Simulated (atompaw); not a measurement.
## Pseudopotential generation for terbium (Tb): PAW (atompaw), PBE, scalar-relativistic.

atompaw 4.2.0.5 input, output lines left out:

```
Tb 65
GGA-PBE scalarrelativistic loggrid 2001 logderivrange -7 5 301
6 6 5 4 0 0
6 0 0
6 1 0
5 2 1
4 3 8
0 0 0
c
c
c
c
v
v
c
c
c
v
v
c
c
v
c
2
3.00 2.70 2.65 2.45
n
n
y
0.55
n
custom rrkj vanderbiltortho gaussian
bessel
1.65
2.10
2.45
3.00
3.00
3.00
```

Does the generator finish with these settings?

Yes, a potential is produced.

Estimate the cutoffs (Ry, on a coarse ladder) from which the occupation-weighted sum of valence levels, in a spherical-Bessel basis at the reference potential, stays within 10 and 1 mRy of its value at 400 Ry.

18 Ry and 25 Ry.

Does the potential have ghost states?

No extra level below or beside the all-electron valence levels (s, p, d, f tested).

Is the overlap operator S = 1 + Σ q|β⟩⟨β| positive definite (Bessel basis up to 400 Ry)?

Yes: its lowest eigenvalue is 0.14 (s channel).

Which valence shell sets the plane-wave cutoff?

5s: its level needs 21 Ry to come within 1 mRy, against 15 Ry for 5p.

The atompaw run behind this took 15 s on one thread (processor not recorded).
